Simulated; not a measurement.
Relaxation of C4H9Si (intended: SMILES C=C[Si](C)C; torsions set: C1-C2-Si3-C4 = 0 deg, C4-Si3-C5-H12 = 180 deg). Method: B3LYP (VWN5)/def2-TZVP, unrestricted as run.

Input:
```yaml
crystal:
  periodic: [false, false, false]
  atoms:
    - { symbol: C, position_ang: [2.1977, -0.6301, 0.7031] }
    - { symbol: C, position_ang: [1.3513, 0.4089, 0.7289] }
    - { symbol: Si, position_ang: [-0.4669, 0.316, 0.389] }
    - { symbol: C, position_ang: [-1.1079, -1.4292, -0.022] }
    - { symbol: C, position_ang: [-1.1815, 1.655, -0.7577] }
    - { symbol: H, position_ang: [1.8528, -1.6422, 0.5863] }
    - { symbol: H, position_ang: [3.2631, -0.5069, 0.8265] }
    - { symbol: H, position_ang: [1.7769, 1.3995, 0.8432] }
    - { symbol: H, position_ang: [-2.1288, -1.5781, 0.3165] }
    - { symbol: H, position_ang: [-1.083, -1.6066, -1.0974] }
    - { symbol: H, position_ang: [-0.49, -2.1877, 0.4526] }
    - { symbol: H, position_ang: [-0.7918, 2.6354, -0.4909] }
    - { symbol: H, position_ang: [-2.2628, 1.6974, -0.6801] }
    - { symbol: H, position_ang: [-0.9291, 1.4687, -1.7982] }
basis:
  gaussian: { orbitals: def2-TZVP }
hamiltonian:
  xc: b3lyp5
magnetization:
  spin_polarized: true
  initial_magnetization: 1
relax:
  f_tol: 0.004
  max_steps: 150
  escape_saddle: false
```

Output:

```
[...]
relax step   4: F+E_penalty+E_count = -12169.21837865 eV  Δ(F+E_penalty+E_count) = -1.133e-2 eV  max|allowed force component| = 7.000e-2 eV/Å  Δτ_max = 0.1017 Å  (36 SCF iters, accepted)
these checks for a lower state are left out or cut short: starts, cluster_reference, orbital_swaps, neighbouring_geometries, increment
integrals: 0.14 GiB planned
1377 factors; their error is unknown
mean field: 1.67 GiB planned
mean field -12169.21935125 eV, -447.2105625653 hartree, gradient 2.5e-5 eV, S^2 0.757817; 0 other end points of the search recorded, 0 dependent functions left out
the calculation of the forces begins
reference -12169.21965576 eV, -447.2105737557 hartree; 24, 23 occupied and 191, 192 virtual orbitals, 1377 factors
relax step   5: F+E_penalty+E_count = -12169.21935125 eV  Δ(F+E_penalty+E_count) = -9.726e-4 eV  max|allowed force component| = 2.435e-1 eV/Å  Δτ_max = 0.0389 Å  (36 SCF iters, accepted)
these checks for a lower state are left out or cut short: starts, cluster_reference, orbital_swaps, neighbouring_geometries, increment
integrals: 0.14 GiB planned
1377 factors; their error is unknown
mean field: 1.67 GiB planned
mean field -12169.22237207 eV, -447.2106735786 hartree, gradient 1.4e-5 eV, S^2 0.757731; 0 other end points of the search recorded, 0 dependent functions left out
the calculation of the forces begins
reference -12169.22267506 eV, -447.2106847132 hartree; 24, 23 occupied and 191, 192 virtual orbitals, 1377 factors
relax step   6: F+E_penalty+E_count = -12169.22237207 eV  Δ(F+E_penalty+E_count) = -3.021e-3 eV  max|allowed force component| = 1.719e-1 eV/Å  Δτ_max = 0.0695 Å  (38 SCF iters, accepted)
these checks for a lower state are left out or cut short: starts, cluster_reference, orbital_swaps, neighbouring_geometries, increment
integrals: 0.14 GiB planned
1377 factors; their error is unknown
mean field: 1.67 GiB planned
mean field evaluation 64: about -12169.2249 eV, gradient 1.5e-5 eV
mean field -12169.22490019 eV, -447.2107664851 hartree, gradient 1.5e-5 eV, S^2 0.757703; 0 other end points of the search recorded, 0 dependent functions left out
the calculation of the forces begins
reference -12169.22520321 eV, -447.2107776209 hartree; 24, 23 occupied and 191, 192 virtual orbitals, 1377 factors
relax step   7: F+E_penalty+E_count = -12169.22490019 eV  Δ(F+E_penalty+E_count) = -2.528e-3 eV  max|allowed force component| = 6.809e-2 eV/Å  Δτ_max = 0.0391 Å  (36 SCF iters, accepted)
these checks for a lower state are left out or cut short: starts, cluster_reference, orbital_swaps, neighbouring_geometries, increment
integrals: 0.14 GiB planned
1377 factors; their error is unknown
mean field: 1.67 GiB planned
mean field -12169.22616484 eV, -447.2108129600 hartree, gradient 2.0e-5 eV, S^2 0.757550; 0 other end points of the search recorded, 0 dependent functions left out
the calculation of the forces begins
reference -12169.22646732 eV, -447.2108240761 hartree; 24, 23 occupied and 191, 192 virtual orbitals, 1377 factors
relax step   8: F+E_penalty+E_count = -12169.22616484 eV  Δ(F+E_penalty+E_count) = -1.265e-3 eV  max|allowed force component| = 1.774e-2 eV/Å  Δτ_max = 0.0542 Å  (37 SCF iters, accepted)
these checks for a lower state are left out or cut short: starts, cluster_reference, orbital_swaps, neighbouring_geometries, increment
integrals: 0.14 GiB planned
1377 factors; their error is unknown
mean field: 1.67 GiB planned
mean field -12169.22643052 eV, -447.2108227237 hartree, gradient 1.7e-5 eV, S^2 0.757463; 0 other end points of the search recorded, 0 dependent functions left out
the calculation of the forces begins
reference -12169.22673253 eV, -447.2108338222 hartree; 24, 23 occupied and 191, 192 virtual orbitals, 1377 factors
relax step   9: F+E_penalty+E_count = -12169.22643052 eV  Δ(F+E_penalty+E_count) = -2.657e-4 eV  max|allowed force component| = 3.812e-2 eV/Å  Δτ_max = 0.0544 Å  (37 SCF iters, accepted)
these checks for a lower state are left out or cut short: starts, cluster_reference, orbital_swaps, neighbouring_geometries, increment
integrals: 0.14 GiB planned
1377 factors; their error is unknown
mean field: 1.67 GiB planned
mean field -12169.22655155 eV, -447.2108271716 hartree, gradient 1.7e-5 eV, S^2 0.757479; 0 other end points of the search recorded, 0 dependent functions left out
the calculation of the forces begins
reference -12169.22685357 eV, -447.2108382706 hartree; 24, 23 occupied and 191, 192 virtual orbitals, 1377 factors
relax step  10: F+E_penalty+E_count = -12169.22655155 eV  Δ(F+E_penalty+E_count) = -1.210e-4 eV  max|allowed force component| = 1.458e-2 eV/Å  Δτ_max = 0.0043 Å  (38 SCF iters, accepted)
these checks for a lower state are left out or cut short: starts, cluster_reference, orbital_swaps, neighbouring_geometries, increment
integrals: 0.14 GiB planned
1377 factors; their error is unknown
mean field: 1.67 GiB planned
mean field -12169.22653865 eV, -447.2108266974 hartree, gradient 1.8e-5 eV, S^2 0.757512; 0 other end points of the search recorded, 0 dependent functions left out
the calculation of the forces begins
reference -12169.22684067 eV, -447.2108377963 hartree; 24, 23 occupied and 191, 192 virtual orbitals, 1377 factors
relax step  11: F+E_penalty+E_count = -12169.22653865 eV  Δ(F+E_penalty+E_count) = +1.290e-5 eV  max|allowed force component| = 1.234e-2 eV/Å  Δτ_max = 0.0064 Å  (37 SCF iters, rejected (line search))
these checks for a lower state are left out or cut short: starts, cluster_reference, orbital_swaps, neighbouring_geometries, increment
integrals: 0.14 GiB planned
1377 factors; their error is unknown
mean field: 1.67 GiB planned
mean field evaluation 96: about -12169.2266 eV, gradient 8.3e-4 eV
mean field -12169.22659848 eV, -447.2108288960 hartree, gradient 1.5e-5 eV, S^2 0.757503; 0 other end points of the search recorded, 0 dependent functions left out
the calculation of the forces begins
reference -12169.22690051 eV, -447.2108399956 hartree; 24, 23 occupied and 191, 192 virtual orbitals, 1377 factors
relax step  12: F+E_penalty+E_count = -12169.22659848 eV  Δ(F+E_penalty+E_count) = -4.692e-5 eV  max|allowed force component| = 1.928e-3 eV/Å  Δτ_max = 0.0031 Å  (30 SCF iters, accepted)
these checks for a lower state are left out or cut short: starts, cluster_reference, orbital_swaps, neighbouring_geometries, increment
integrals: 0.14 GiB planned
1377 factors; their error is unknown
mean field: 1.67 GiB planned
mean field -12169.22660889 eV, -447.2108292787 hartree, gradient 2.5e-5 eV, S^2 0.757509; 0 other end points of the search recorded, 0 dependent functions left out
the calculation of the forces begins
reference -12169.22691090 eV, -447.2108403772 hartree; 24, 23 occupied and 191, 192 virtual orbitals, 1377 factors
relax step  13: F+E_penalty+E_count = -12169.22660889 eV  Δ(F+E_penalty+E_count) = -1.041e-5 eV  max|allowed force component| = 1.751e-3 eV/Å  Δτ_max = 0.0063 Å  (29 SCF iters, accepted)
integrals: 0.14 GiB planned
1377 factors; their error is unknown
mean field: 1.67 GiB planned
mean field evaluation 128: about -12169.2266 eV, gradient 8.4e-5 eV
mean field -12169.22660889 eV, -447.2108292787 hartree, gradient 3.5e-5 eV, S^2 0.757509; 1 other end points of the search recorded, 0 dependent functions left out
the calculation of the forces begins
reference -12169.22691090 eV, -447.2108403772 hartree; 24, 23 occupied and 191, 192 virtual orbitals, 1377 factors
Total energy: -12169.22691090 eV, -447.2108403772 hartree
Atom 0 at     2.202322    -0.627745     0.684431 Å, force     0.000261     0.000008    -0.000187 eV/Å
Atom 1 at     1.355270     0.404761     0.568117 Å, force    -0.000606    -0.000534     0.001751 eV/Å
Atom 2 at    -0.490151     0.298725     0.453200 Å, force     0.000313    -0.000651    -0.000309 eV/Å
Atom 3 at    -1.095492    -1.421092    -0.028151 Å, force    -0.000289     0.000194     0.000949 eV/Å
Atom 4 at    -1.195516     1.644508    -0.665425 Å, force    -0.001192    -0.000423     0.000367 eV/Å
Atom 5 at     1.862403    -1.658147     0.667004 Å, force     0.000184     0.000111    -0.000942 eV/Å
Atom 6 at     3.272287    -0.487207     0.800129 Å, force    -0.000148     0.000540     0.000880 eV/Å
Atom 7 at     1.784616     1.405610     0.608018 Å, force     0.000375     0.000040    -0.001480 eV/Å
Atom 8 at    -2.186758    -1.457323    -0.032005 Å, force    -0.000049     0.000429    -0.000083 eV/Å
Atom 9 at    -0.745019    -1.692355    -1.029554 Å, force     0.000591     0.000013    -0.000784 eV/Å
Atom 10 at    -0.741242    -2.181090     0.670575 Å, force    -0.000231    -0.000200     0.000086 eV/Å
Atom 11 at    -0.824246     2.629291    -0.374645 Å, force     0.000749     0.000124     0.000007 eV/Å
Atom 12 at    -2.285692     1.669285    -0.612462 Å, force     0.000105     0.000490     0.000025 eV/Å
Atom 13 at    -0.912781     1.472879    -1.709432 Å, force    -0.000064    -0.000141    -0.000280 eV/Å
Dipole moment:    -0.025885    -0.022852    -0.119951 e Å
```

Vibrations at the relaxed geometry, end of the output:

```
Atom 6 at     3.272287    -0.487208     0.800129 Å, force    -0.000154     0.000543     0.000900 eV/Å
Atom 7 at     1.784616     1.405610     0.608018 Å, force     0.000375     0.000051    -0.001442 eV/Å
Atom 8 at    -2.186758    -1.457323    -0.032005 Å, force    -0.000041     0.000423    -0.000093 eV/Å
Atom 9 at    -0.745019    -1.692355    -1.029554 Å, force     0.000517    -0.000032    -0.000759 eV/Å
Atom 10 at    -0.741242    -2.181090     0.670575 Å, force    -0.000235    -0.000192     0.000080 eV/Å
Atom 11 at    -0.824246     2.629291    -0.374645 Å, force     0.000747     0.000119     0.000011 eV/Å
Atom 12 at    -2.285692     1.669285    -0.612462 Å, force     0.000103     0.000494     0.000024 eV/Å
Atom 13 at    -0.912781     1.472879    -1.709432 Å, force    -0.000090    -0.000128    -0.000274 eV/Å
Dipole moment:    -0.025887    -0.022853    -0.119957 e Å
Vibrations: 99.12 132.80 142.50 152.34 197.99 206.77 355.22 512.14 580.72 691.76 691.97 728.01 782.00 810.33 867.19 956.14 1018.96 1033.07 1277.42 1283.97 1296.73 1427.74 1450.31 1454.67 1458.47 1464.93 1605.06 3011.91 3013.59 3080.45 3082.93 3094.88 3103.24 3104.27 3115.14 3187.68 cm⁻¹, zero-point energy 3.128891 eV
```

Outcome: the intended bonds are there; minimum. <S²> = 0.76. Bonds are judged by distance (1.2 times the sum of covalent radii, 1.32 for bridging hydrogen, 1.5 where pieces are held stiffly; atoms across a flat four-ring of two O, N, S or halogen bridges, and doubly bridged s-block atoms, are not joined).
